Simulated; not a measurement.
Consider the cleavage of the P–Si bond: `[SiH3][Si]1(P)CC1` + `OCS` → `OCSP` + `[SiH3][SiH]1CC1`.

Isolated molecules relaxed with PBE0-D4/def2-TZVP; ΔE leaves out vibrations. CCSD(T)/CBS is the MP2 limit (def2-TZVPP, def2-QZVPP) plus CCSD(T) − MP2 in def2-TZVPP, frozen cores. Functionals use def2-TZVPP. Each species was taken in one conformer, which may not be the lowest.

Q: Is it downhill or uphill in electronic energy at CCSD(T)/CBS, and by how much? (Estimate.)

A: The calculation gave: Uphill: ΔE = +8.3 kJ/mol.

Q: What do these levels give: ωB97X-V, r2SCAN, CCSD/def2-TZVPP, CCSD(T)/def2-TZVPP, HF/CBS(def2), CCSD/CBS(def2)? (An estimate is asked.)

A: Computed: ωB97X-V 7.3, r2SCAN 4.4, CCSD/def2-TZVPP 11.8, CCSD(T)/def2-TZVPP 11.4, HF/CBS(def2) 4.4, CCSD/CBS(def2) 8.8 kJ/mol.

Largest T1 diagnostic among the species: 0.013.

In def2-TZVPP, CCSD(T) changes the Hartree–Fock value by +6.6 kJ/mol (the triples alone add −0.4 kJ/mol) and MP2 changes it by +5.8 kJ/mol.

Wall times of runs on species here: PBE0-D4/def2-TZVP vibrational analysis (3 runs), 35 s to 4.5 min each. They ran on 2 to 4 threads of various Intel Xeon processors. Shared hosts; development build.
